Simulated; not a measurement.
Correlation energies from several functionals, in hartree. Species: Lu3+ [Xe] 4f14; Rf4+ [Rn] 5f14; Cs4+ [Kr] 4d10 5s2 5p3. Calculated with a radial shooting solver on a logarithmic mesh with Libxc functionals: non-relativistic Kohn-Sham, r2SCAN, spin-polarised, spherical densities, point nucleus; meta-GGA in the generalised Kohn-Sham scheme. Every spin shell is full or empty, so the densities are truly spherical. Functionals are evaluated on that one density, not self-consistently.

[
 {"functional": "PW92", "Lu3+": "-7.1132", "Rf4+": "-11.044", "Cs4+": "-5.0572"},
 {"functional": "VWN5", "Lu3+": "-7.1431", "Rf4+": "-11.088", "Cs4+": "-5.0796"},
 {"functional": "PZ", "Lu3+": "-7.1169", "Rf4+": "-11.059", "Cs4+": "-5.0541"},
 {"functional": "Wigner", "Lu3+": "-3.7005", "Rf4+": "-5.4705", "Cs4+": "-2.6848"},
 {"functional": "Chachiyo", "Lu3+": "-7.0335", "Rf4+": "-10.937", "Cs4+": "-4.9925"},
 {"functional": "PBEsol", "Lu3+": "-4.6338", "Rf4+": "-7.4003", "Cs4+": "-3.1785"},
 {"functional": "PW91", "Lu3+": "-4.4420", "Rf4+": "-7.1208", "Cs4+": "-3.0433"},
 {"functional": "OP (B88)", "Lu3+": "-3.6448", "Rf4+": "-5.5864", "Cs4+": "-2.5660"},
 {"functional": "TPSS", "Lu3+": "-4.1313", "Rf4+": "-6.6529", "Cs4+": "-2.8105"},
 {"functional": "SCAN", "Lu3+": "-4.1781", "Rf4+": "-6.7061", "Cs4+": "-2.8040"},
 {"functional": "r2SCAN", "Lu3+": "-4.1938", "Rf4+": "-6.7052", "Cs4+": "-2.8213"},
 {"functional": "B95", "Lu3+": "-5.1379", "Rf4+": "-8.3554", "Cs4+": "-3.4707"},
 {"functional": "Tao-Mo", "Lu3+": "-4.0351", "Rf4+": "-6.5402", "Cs4+": "-2.7188"}
]

Timing: 3 timed runs behind this took 0.2 to 0.29 s of wall time each, on one thread (processor not recorded).
